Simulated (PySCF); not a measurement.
Two species compared at the same levels of theory.

First species: Fumaronitrile, C4H2N2.
SMILES: `N#C/C=C/C#N`

Second species: C₉H₆.
Cartesian coordinates in Å at the GFN2-xTB level; atoms count from 1:
```xyz
15
C9H6 angstrom
C      3.9992    0.6665   -1.2842
C      3.1554    0.4471   -0.4508
C      2.2147    0.2001    0.4909
C      1.3729   -0.0222    1.3366
C      0.4271   -0.2786    2.3315
C     -0.8932   -0.3935    2.0965
C     -1.4696   -0.2686    0.8232
C     -1.9756   -0.1638   -0.2650
C     -2.5817   -0.0383   -1.5689
H      4.7300    0.8572   -2.0111
H      0.8118   -0.3857    3.3385
H     -1.5749   -0.5932    2.9137
H     -3.1005   -0.9617   -1.8289
H     -1.8171    0.1631   -2.3191
H     -3.3028    0.7798   -1.5673
```

Levels: B3LYP/def2-SVPD for dipole moment, HOMO energy, LUMO energy, HOMO–LUMO gap, static isotropic polarisability and electronic spatial extent ⟨r²⟩ about the centre of nuclear charge; TDDFT B3LYP/def2-SVPD for lowest singlet excitation; TDA B3LYP/def2-SVPD for lowest triplet excitation (Tamm–Dancoff); GFN2-xTB for rotational constant A and rotational constant C. Geometries: GFN2-xTB. Each species is one conformer at its optimised geometry, gas phase, non-relativistic unless stated. Electronic properties by PySCF.

Question: Which of the two has the higher LUMO energy, and by how much?

Answer: The second: -2.08 eV against -3.42 eV, a difference of 1.34 eV.

Question: Which has the higher rotational constant A?

Answer: The first: 46.496 GHz against 2.221 GHz, a difference of 44.275 GHz.

Question: Which has the higher static isotropic polarisability?

Answer: The second: 126.7 au against 60.1 au, a difference of 66.6 au.

Question: Which of the two has the higher T1 energy, and by how much?

Answer: The first: 3.12 eV against 2.43 eV, a difference of 0.69 eV.

Question: Which has the higher rotational constant C?

Answer: The first: 1.469 GHz against 0.613 GHz, a difference of 0.856 GHz.

Question: Which of the two has the higher dipole moment, and by how much?

Answer: The second: 1.37 D against 0.00 D, a difference of 1.37 D.

Question: Which has the higher ⟨r²⟩?

Answer: The second: 1746 bohr² against 713 bohr², a difference of 1033 bohr².

Question: Which has the higher HOMO–LUMO gap?

Answer: The first: 5.32 eV against 4.15 eV, a difference of 1.17 eV.

On the first: The polarisability is 8.91 Å³ as a volume (1 au = 0.148185 Å³), or 1.50 au for each of the 40 electrons. No computed singlet falls in the visible range (750 to 380 nm, 1.65 to 3.26 eV); S1 lies 2.14 eV above its blue end.

On the second: The vertical singlet–triplet gap S1 − T1 is 1.39 eV (TDDFT singlet less Tamm–Dancoff triplet; S1: HOMO−1→LUMO, weight 0.97; T1: HOMO→LUMO, weight 0.96). The polarisability is 18.78 Å³ as a volume (1 au = 0.148185 Å³), or 2.11 au for each of the 60 electrons.

Of two timed runs behind this (TDDFT B3LYP/def2-SVPD; inputs of 8 to 15 atoms), the shorter took 11 s of wall time and the longer 50 s, on one thread (processor not recorded).
